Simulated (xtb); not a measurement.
xtb input:

```bash
xtb mol.xyz --gfn 2 --sp --chrg 1 --uhf 0
```
mol.xyz:
```
3

Sb    -0.01602737    -0.01947852     0.03811055
H     -0.53320809     1.26927154    -0.97307230
H      1.35060378    -0.27586713    -0.97056559
```

Q: Which total energy does the run end on?

A: -2.73722 Eh (GFN2-xTB).
